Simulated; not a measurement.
A set of 12 reactions (ligand exchange), with CCSD(T)/CBS values in kJ/mol:

| reaction | ΔE |
| --- | --- |
| `N#[C][Ge]([F])([F])[F]` + `CNC` → `C[N](C)[Ge]([F])([F])[F]` + `C#N` | -41.4 |
| `N[SiH](N)F` + HCl → `N[SiH](N)Cl` + H–F | 45.5 |
| `OC(F)([SiH3])[SeH]` + `BC[SiH2]S` → `BC[SiH2]S[SiH3]` + `OC(F)[SeH]` | -93.0 |
| `CC[Si](N)(N)Cl` + H–F → `N[Si](N)(F)Cl` + `CC` | -155.3 |
| `Cl[SiH2]/C=C\[Si](Cl)(Cl)Cl` + `S[SiH2]Cl` → `Cl[SiH2]S[Si](Cl)(Cl)Cl` + `C=C[SiH2]Cl` | -63.5 |
| `[CH3][SnH2][SiH2]S` + `C=N` → `C=[N][SnH2][CH3]` + `[SiH3]S` | 33.0 |
| `C[SiH](C)[AlH][Cl]` + NH₃ → `C[SiH](C)[AlH][NH2]` + HCl | 74.5 |
| `CB(F)[NH][AlH2]` + `CBN` → `CB[NH][AlH2]` + `CB(N)F` | 17.2 |
| `ClBBr` + HBr → `BrBBr` + HCl | 6.9 |
| `[CH3][SnH2][SiH2]S` + `N=C=O` → `[CH3][SnH2][N]=C=O` + `[SiH3]S` | -28.6 |
| `[SiH3][GeH2][GeH2][GeH3]` + CH₃SH → `C[S][GeH2][SiH3]` + `[GeH3][GeH3]` | -0.7 |
| `[CH3][Al]1[CH2]C[SiH2]1` + HCl → `[Cl][Al]1[CH2]C[SiH2]1` + CH₄ | -178.2 |

Computed with an electronic-structure code on PBE0-D4/def2-TZVP structures; ΔE is electronic, products minus reactants. CBS: MP2 limit from def2 TZ/QZ plus the TZ coupled-cluster correction, frozen cores. This one scheme is used for every species. DFT in def2-TZVPP. def2 core potentials past Kr. For Br, Ge, Se, Sn outer-core shells are correlated without core-valence functions, which leaves a few kJ/mol of doubt a bond. Scalar relativity is left out up to krypton. Each species was taken in one conformer, which may not be the lowest. Close contacts that the SMILES don't draw, and that count in the energies: Al···F 2.01 Å in `CB(F)[NH][AlH2]`; H···Al 1.95 Å in `CB[NH][AlH2]`.

Q: Give the mean, mean absolute and largest difference (level minus CCSD(T)/CBS, kJ/mol) for: PBE-D4, PBE0-D4, ωB97X-V, ωB97M-V, PBE, r2SCAN, PBE0, MP2/def2-TZVPP, CCSD/def2-TZVPP, HF/def2-QZVPP, MP2/def2-QZVPP, SCS-MP2/def2-QZVPP, MP2/CBS(def2), CCSD/CBS(def2). (Estimate.)

A: Computed: 
```tsv
level	mean	mean absolute	largest
PBE-D4	3.2	6.2	21.3
PBE0-D4	1.9	5.4	14.5
ωB97X-V	0.1	2.5	-5.9
ωB97M-V	0.6	1.9	5.3
PBE	3.2	5.7	17.9
r2SCAN	-0.2	4.4	-12.7
PBE0	1.8	4.8	11.9
MP2/def2-TZVPP	-1.7	2.7	-6.2
CCSD/def2-TZVPP	0.4	3.7	-7.4
HF/def2-QZVPP	-4.8	13.1	-37.9
MP2/def2-QZVPP	-2.1	2.7	-6.3
SCS-MP2/def2-QZVPP	-2.3	3.8	-11.6
MP2/CBS(def2)	-2.2	3.3	-6.8
CCSD/CBS(def2)	-0.1	1.3	-4.9
```

The largest T1 diagnostic in the set is 0.018, for `N=C=O` (customary mark 0.02).

CCSD(T)/CBS is a level of theory with its own doubt, and the functionals carry their triple-zeta basis error, so these figures describe this set and don't rank the functionals.

Wall-clock times of runs on species here (2 to 15 atoms): PBE-D4/def2-TZVPP single point (42 runs), 0.2 to 11 s each on 2 to 4 threads, plus one NVIDIA H100 GPU for 5 of the runs; wB97X-V/def2-TZVPP single point (42 runs), 0.4 to 28 s each on 2 to 4 threads, plus one NVIDIA H100 GPU for 5 of the runs; MP2/def2-QZVPP single point (31 runs), 3.3 to 69 s each on 2 to 4 threads, plus one NVIDIA H100 GPU for 6 of the runs; PBE0-D4/def2-TZVP vibrational analysis (32 runs), 1.2 s to 5.5 min each on 2 to 4 threads, plus one NVIDIA H100 GPU for 3 of the runs. They ran on various AMD EPYC, Arm Neoverse and Intel Xeon processors (where recorded). Some hosts and some GPUs were shared with other jobs. The program was a development build.
